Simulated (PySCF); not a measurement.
Cl2FH2InO, neutral, multiplicity 1. Atoms are numbered in the order given.

```xyz
7

In     0.1273     0.0403    -0.0658
F      0.8471     1.7711    -0.7189
Cl     1.3564    -1.1147     1.5275
Cl    -1.4669    -0.9585    -1.4447
O     -1.1587     1.6597     0.9101
H     -2.0675     1.7116     0.5835
H     -0.6467     2.3392     0.4241
```

Geometry: PBE0-D3(BJ)/def2-SVP. The structure was generated by enumeration; whether it is a known compound was not checked. The def2 effective core potentials stand for the cores of In; spin–orbit coupling is left out.

Level of theory: PySCF with PBE0/def2-TZVP.

ESP charges are fitted to the potential on shells at 1.4 to 2.0 van der Waals radii. Atomic charges (e):

| atom | ESP fit | Mulliken | Löwdin |
|---|---|---|---|
| In1 | 0.79 | 1.08 | ___ |
| F2 | -0.43 | -0.52 | ___ |
| Cl3 | -0.25 | -0.35 | 0.10 |
| Cl4 | -0.30 | -0.37 | 0.08 |
| O5 | -0.60 | -0.58 | ___ |
| H6 | 0.40 | 0.37 | 0.19 |
| H7 | 0.39 | 0.38 | 0.21 |

Question: Some entries are withheld; supply them. (Estimate from the structure and the level; the computed values follow.)

Answer: 
- In1, Löwdin: -0.19
- F2, Löwdin: -0.29
- O5, Löwdin: -0.10
